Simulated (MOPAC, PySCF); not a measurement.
C3H4O2, SMILES `C1(=C/O)/OC1` (H–O–C–C torsion 0°), neutral singlet in the gas phase. 

Cartesian coordinates (Å):
SMILES: C1(/OC1)=C/O
```xyz
9

O      2.2137    -0.1687     0.3812
C      1.0000     0.4550     0.5186
C     -0.1308     0.0345    -0.0065
C     -1.5203     0.0129    -0.3289
O     -0.5618    -1.0137    -0.7857
H      2.1055    -0.9609    -0.1594
H      1.0478     1.3528     1.1147
H     -2.2454    -0.3506     0.3917
H     -1.9087     0.6388    -1.1256
```
Charge 0, spin multiplicity 1.

All levels are single points at this geometry (B3LYP-D3(BJ)/def2-TZVP); Pople sets use spherical d functions. Orbital energies aren't observables, and empty levels follow the basis.

M06-2X/6-31G* in PySCF gives HOMO (eV) = -7.26.

Estimate the HOMO (eV) from each of these levels: B3LYP-D3(BJ)/def2-TZVP in PySCF; B3LYP/3-21G in PySCF; PBE/6-31G* in PySCF; AM1 in MOPAC; PM7 in MOPAC.


```json
[
 {"level": "B3LYP-D3(BJ)/def2-TZVP in PySCF", "HOMO (eV)": "-6.04"},
 {"level": "B3LYP/3-21G in PySCF", "HOMO (eV)": "-5.46"},
 {"level": "PBE/6-31G* in PySCF", "HOMO (eV)": "-4.48"},
 {"level": "AM1 in MOPAC", "HOMO (eV)": "-9.40"},
 {"level": "PM7 in MOPAC", "HOMO (eV)": "-9.34"}
]
```
